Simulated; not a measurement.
The numbers below are computed, except where a source is named.
Fractional charge and spin in the 7s shell of neptunium: the spin-up occupation runs from 0 to 1 and the spin-down occupation from 0 to 1; the fullest corner is Np, [Rn] 5f(up 2, down 2) 6d(up 0.5, down 0.5) 7s(up 1, down 1). Code: a radial shooting solver on a logarithmic mesh with Libxc functionals. Model: scalar-relativistic Kohn-Sham, PBE, spin-polarised, spherical densities, point nucleus. Energy (eV) minus the two flat planes that join the four corners (they meet along the diagonal where the two added fractions sum to one electron); zero is where a piecewise linear energy would lie.

down \ up,0,0.25,0.5,0.75,1
0,0.000,-0.511,-0.676,-0.504,0.000
0.25,-0.511,-0.633,-0.419,0.123,-0.454
0.5,-0.676,-0.419,0.164,-0.374,-0.599
0.75,-0.504,0.123,-0.374,-0.561,-0.445
1,0.000,-0.454,-0.599,-0.445,0.000

Corners above the fullest one (they belong to Np+ and the next ion): (up 1, down 0) 6.653 eV, (up 0, down 1) 6.653 eV, (up 0, down 0) 19.071 eV. With half an added electron in each spin the energy lies 0.164 eV from the planes, and with half an added electron in spin up alone -0.676 eV. The planes are only a guide here: the flat-plane condition holds for ground states with one frontier orbital, while this shell lies below other occupied shells, so the corners above the fullest one are inner-hole states and not the ground states of those ions.

Time and hardware: 15 timed runs behind this needed 0.31 to 0.37 s of wall time each (median 0.34 s), on one thread (processor not recorded).
